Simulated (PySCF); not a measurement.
C7H4ClFO.
SMILES with atom numbers: `[O:1]=[C:2]([F:3])[c:4]1[cH:5][cH:6][cH:7][c:8]([Cl:9])[cH:10]1` (hydrogens: H11 on C5; H12 on C6; H13 on C7; H14 on C10)

Method used: PySCF 2.14.0, density-fitted response routines, TDDFT wB97X-D/def2-SVPD, vertical, gas phase, core orbitals frozen in the response. One conformer (not necessarily the lowest) at the GFN2-xTB geometry, without solvent, vibrations or thermal averaging. Torsions of this conformer, `[O:1]=[C:2]([F:3])[c:4]1[cH:5][cH:6][cH:7][c:8]([Cl:9])[cH:10]1`: O1–C2–C4–C5 0°.

```csv
state,E (eV),E (kJ/mol),λ (nm),f,symmetry,"main configurations (H = HOMO, L = LUMO)"
S1,4.83,466,256.8,0.036,A′,"H→L (78%), H-1→L+1 (10%)"
S2,5.40,521,229.5,0.0002,–,"H-2→L (64%), H-3→L (23%)"
S3,5.58,538,222.4,0.122,A′,"H-1→L (66%), H→L+1 (21%), H→L (11%)"
S4,6.43,620,192.8,0.714,A′,"H→L+1 (70%), H-1→L (24%)"
S5,6.76,652,183.4,0.231,A′,"H-1→L+1 (81%), H→L (10%)"
S6,6.89,665,179.9,0.0007,–,"H-3→L (59%), H-2→L (26%)"
S7,6.98,673,177.7,0.0000,–,"H→L+2 (62%), H→L+3 (19%)"
S8,7.40,714,167.6,0.0004,–,"H-2→L+1 (46%), H-5→L (30%), H-3→L+1 (15%)"
```

Triplets, Tamm–Dancoff:

```
state  E (eV)  λ (nm)  main configurations (H = HOMO, L = LUMO)
   T1    3.77   329.2       H→L (54%), H-1→L (26%), H→L+1 (10%)
   T2    4.14   299.6                    H-1→L (47%), H→L (38%)
   T3    4.58   270.6                  H→L+1 (70%), H-1→L (20%)
```

The lowest singlet comes at 257 nm (466 kJ/mol) in the ultraviolet; it is of moderate strength; its leading configuration is HOMO→LUMO (78%). The strongest level in the table is S4 at 6.43 eV (193 nm, f = 0.714). Löwdin shares by element: HOMO carbon 46% or more, chlorine 27% (atoms not listed hold the other 27%); LUMO carbon 45% or more, oxygen 14% (atoms not listed hold the other 41%). The listed states span 2.57 eV, and the widest gap between neighbours is 0.86 eV (S3 to S4). Orbital energies (eV): HOMO-3 -11.52, HOMO-2 -11.20, HOMO-1 -10.26, HOMO -9.58, LUMO -0.65, LUMO+1 0.54, LUMO+2 1.91. Of the 8 states listed, 4 reach f = 0.01 and 3 stay under 0.0005. Symmetry labels in Cs follow from the direction of the transition dipole and are given only for states with f of 0.002 or more. The window holds the lowest 8 singlets.

Run time: the TDDFT wB97X-D/def2-SVPD run behind this (14 atoms in its input) took 59 s (wall time) on one thread of Arm Neoverse V1, with a peak memory of 1 GiB. The host was shared with other jobs.
